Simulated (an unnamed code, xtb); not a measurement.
Molecule: sum formula BOCl, net charge 0, singlet state. SMILES: O=BCl

Atoms: B1, O2, Cl3. Bonds: B1-O2, B1-Cl3.

Optimised bond lengths (Å) and angles (degrees) at several levels: GFN-FF with xtb; HF/def2-TZVP with the unnamed code; SVWN5/def2-TZVP with the unnamed code; PBE/def2-TZVP with the unnamed code; r2SCAN/def2-TZVP with the unnamed code; PBE0/def2-TZVP with the unnamed code; MP2/def2-TZVP with the unnamed code.

| coordinate | GFN-FF | HF/def2-TZVP | SVWN5/def2-TZVP | PBE/def2-TZVP | r2SCAN/def2-TZVP | PBE0/def2-TZVP | MP2/def2-TZVP |
|---|---|---|---|---|---|---|---|
| B1-O2 | … | 1.183 | 1.209 | 1.218 | 1.209 | 1.204 | 1.218 |
| B1-Cl3 | … | 1.688 | 1.673 | 1.688 | 1.680 | 1.681 | 1.687 |
| O2-B1-Cl3 | … | 180.0 | 180.0 | 180.0 | 180.0 | 180.0 | 180.0 |

**Question.** Complete the blanks.

**Answer.** 
- B1-O2, GFN-FF: 1.209
- B1-Cl3, GFN-FF: 1.792
- O2-B1-Cl3, GFN-FF: 180.0
